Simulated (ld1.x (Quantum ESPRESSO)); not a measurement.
# fermium: ultrasoft pseudisation with PBE, scalar-relativistic reference atom.

Fm, ultrasoft, made with ld1.x (Quantum ESPRESSO) 7.5 (PBE, scalar-relativistic). Core [Xe] 4f14 5d10, reference 5f12 6s2 6p6 6d0 7s1 7p1. Waves: 6s (bound): rcut 1.75, rcutus 2.20 bohr; 7s (bound): rcut 1.75, rcutus 2.20 bohr; 6p (bound): rcut 2.20, rcutus 2.40 bohr; 7p (bound): rcut 2.20, rcutus 2.40 bohr; 6d (bound, empty): rcut 2.55, rcutus 2.85 bohr; 6d channel at 0.25 Ry: rcut 2.55, rcutus 2.85 bohr; 5f (bound): rcut 1.00, rcutus 1.05 bohr; 5f channel at 3.15 Ry: rcut 1.00, rcutus 1.05 bohr. Local part: all-electron potential smoothed inside 0.95 bohr (lloc = -1). Core correction: a·sin(br)/r model core, default radius (core density twice the valence density). Augmentation charge: built from norm-conserving waves at rcut, not smoothed further.

All-electron outer shells of the reference configuration (PBE, scalar-relativistic, ld1.x):

```
shell  level (eV)  outermost node (bohr)  outermost maximum (bohr)
   5p     -284.02                   0.36                      0.61
   5d     -138.42                   0.37                      0.68
   6s      -62.05                   0.66                      1.14
   6p      -26.86                   0.76                      1.39
   5f       -6.91                   0.37                      0.82
   7s       -5.22                   1.50                      3.10
   6d       -1.77                   0.91                      2.30
   7p       -1.65                   1.98                      4.87
```

Is a potential produced?

No. ld1.x (Quantum ESPRESSO) 7.5 stopped with "run_pseudo: Errors in PS-KS equation": the pseudo-atom solver did not find the valence states with the expected number of nodes, which is the usual sign of a ghost state. Before that it printed "Warning: n=3, l=1 expected 1 nodes, found 2".

Timing: the run behind this lasted 0.98 s of wall time on one thread (processor not recorded).
